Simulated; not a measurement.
`SC[SiH2][SbH2]` + `CCC` → `C[CH](C)[SbH2]` + `[SiH3]CS`  (formal exchange of groups at the Sb–Si bond)

Program: an electronic-structure code. Geometries: PBE0-D4/def2-TZVP. ΔE: electronic, gas phase. CCSD(T)/CBS adds triple-zeta CCSD(T) − MP2 to the extrapolated MP2 energy (def2 sets, frozen cores). Functionals use def2-TZVPP. B3LYP here is the variant with VWN-RPA as its local correlation; programs differ in this. def2 core potentials past Kr. For Sb outer-core shells are correlated without core-valence functions, which leaves a few kJ/mol of doubt a bond. One conformer a species, not always the lowest.

`SC[SiH2][SbH2]`:

Cartesian coordinates in Å:
```
S -2.219 -1.406 -0.507
C -0.733 -0.789 0.331
Si 0.245 0.379 -0.770
Sb 2.330 1.366 0.382
H -2.724 -0.211 -0.854
H -0.986 -0.333 1.290
H -0.127 -1.674 0.542
H 0.671 -0.337 -1.999
H -0.641 1.510 -1.167
H 1.420 1.680 1.795
H 2.763 -0.184 0.957
```

`CCC`:

```xyz
11

C     0.396   -1.111    0.509
C    -0.591   -0.132   -0.104
C     0.042    1.209   -0.432
H     0.815   -0.716    1.439
H     1.231   -1.305   -0.170
H    -0.076   -2.070    0.738
H    -1.019   -0.567   -1.014
H    -1.431    0.018    0.583
H    -0.682    1.900   -0.872
H     0.865    1.092   -1.143
H     0.450    1.682    0.466
```

`C[CH](C)[SbH2]`:

```xyz
13

C     0.764   -0.868    1.030
C     0.150   -0.410   -0.284
C     0.524    1.021   -0.619
Sb   -2.009   -0.735   -0.221
H     1.855   -0.770    0.999
H     0.410   -0.258    1.867
H     0.531   -1.911    1.256
H     0.488   -1.073   -1.087
H     0.156    1.714    0.143
H     0.114    1.339   -1.579
H     1.615    1.133   -0.665
H    -2.320    0.194   -1.624
H    -2.279    0.624    0.786
```

`[SiH3]CS`:

Cartesian coordinates in Å:
```
Si 0.614 -0.848 -0.264
C -0.014 0.910 -0.064
S -1.284 1.017 1.225
H 1.250 -1.302 0.998
H 1.603 -0.930 -1.375
H -0.536 -1.735 -0.582
H 0.803 1.549 0.281
H -0.379 1.330 -1.004
H -2.057 0.009 0.786
```

CCSD(T)/CBS gives +15.5 kcal/mol.

Task: Another level gave +16.6 kcal/mol. Which?
A. MP2/def2-TZVPP
B. B3LYP-D4/def2-TZVPP
C. r2SCAN/def2-TZVPP
D. PBE0/def2-TZVPP

Result: B. B3LYP-D4 16.6, MP2/def2-TZVPP 14.4, r2SCAN 17.6, PBE0 18.8 kcal/mol.

Largest T1 diagnostic among the species: 0.013.

The D4 term adds −1.1 kcal/mol with B3LYP and −0.5 kcal/mol with PBE0; it sums over pairs of atoms, weighted by their polarisabilities, and B3LYP, whose exchange is more repulsive, gets the larger term. In def2-TZVPP, CCSD(T) changes the Hartree–Fock value by −2.8 kcal/mol (the triples alone add −0.4 kcal/mol) and MP2 changes it by −3.2 kcal/mol.

CCSD(T)/CBS has its own doubt, a few kJ/mol and more with outer-core shells, so smaller differences from it don't rank the levels.

Wall-clock times of runs on species here (9 to 13 atoms): PBE0-D4/def2-TZVPP single point (4 runs), 1.9 to 4.1 s each; B3LYP-D4/def2-TZVPP single point (4 runs), 2.9 to 6.5 s each; PBE0-D4/def2-TZVP relaxation (4 runs), 11 to 36 s each; CCSD(T)/def2-TZVPP single point (4 runs), 47 s to 4.2 min each; PBE0-D4/def2-TZVP vibrational analysis (3 runs), 99 s to 1.8 min each. They ran on 2 to 4 threads of Arm Neoverse V1 (where recorded). Some hosts were shared with other jobs. The program was a development build.
